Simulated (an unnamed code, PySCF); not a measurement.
Reaction 2 R1 + 2 R2 + 3 R3 → 6 P1 + P2, each structure at its B3LYP-D3(BJ)/def2-SVP stationary point, reached from a drawn start (curvature not checked).
P1, H2 (SMILES [H][H]) (charge 0, multiplicity 1):
```csv
atom,x (Å),y (Å),z (Å)
H,0.0000,0.0000,0.3804
H,0.0000,0.0000,-0.3804
```
R1, H2O (SMILES O) (charge 0, multiplicity 1):
```xyz
3

O      0.000     0.000     0.401
H      0.000     0.757    -0.200
H      0.000    -0.757    -0.200
```
R2: HCl (SMILES Cl), charge 0, multiplicity 1.
R3, SiH4 (SMILES [SiH4]) (charge 0, multiplicity 1):
```xyz
5

Si     0.0000     0.0000     0.0000
H      0.8605     0.8605     0.8605
H     -0.8605    -0.8605     0.8605
H     -0.8605     0.8605    -0.8605
H      0.8605    -0.8605    -0.8605
```
P2, Cl2H6O2Si3 (SMILES [SiH3]O[Si](Cl)(Cl)O[SiH3]) (charge 0, multiplicity 1):
```xyz
13

Si     0.022     1.190     0.259
O     -1.499     0.753     0.633
Si    -2.523    -0.571     0.561
O      0.807    -0.078    -0.406
Si     2.340    -0.626    -0.804
Cl     1.014     1.789     1.958
Cl    -0.015     2.756    -1.068
H     -2.736    -0.967    -0.858
H     -3.812    -0.167     1.179
H     -1.928    -1.709     1.314
H      2.200    -1.552    -1.957
H      2.923    -1.346     0.360
H      3.205     0.528    -1.172
```

P less R. No zero-point or thermal terms. One arrangement of each flexible species, with no search for the lowest.

Cores are frozen in the correlated methods.

The values were computed with the unnamed code (Gaussian basis) for Hartree–Fock, density functionals and correlated methods; PySCF for the D3/D4 terms. All values are computed, each at the level named.

| level | reaction energy (kJ/mol) |
|---|---|
| PBE/def2-TZVPP | -430.8 |
| BLYP-D4/def2-TZVPP | -501.9 |
| r2SCAN/def2-TZVPP | -500.6 |
| r2SCAN-D3(BJ)/def2-TZVPP | -509.1 |
| r2SCAN-D4/def2-TZVPP | -509.2 |
| B3LYP-D3(BJ)/def2-TZVPP | -488.7 |
| MP2/cc-pV(T+d)Z | -531.6 |
| SCS-MP2/cc-pV(D+d)Z | … |
| CCSD(T)/cc-pV(T+d)Z | … |

Question: What belongs in the gaps?

Answer: 
- SCS-MP2/cc-pV(D+d)Z, reaction energy (kJ/mol): -417.9
- CCSD(T)/cc-pV(T+d)Z, reaction energy (kJ/mol): -484.2

The unnamed code is a quantum-chemistry and plane-wave program.
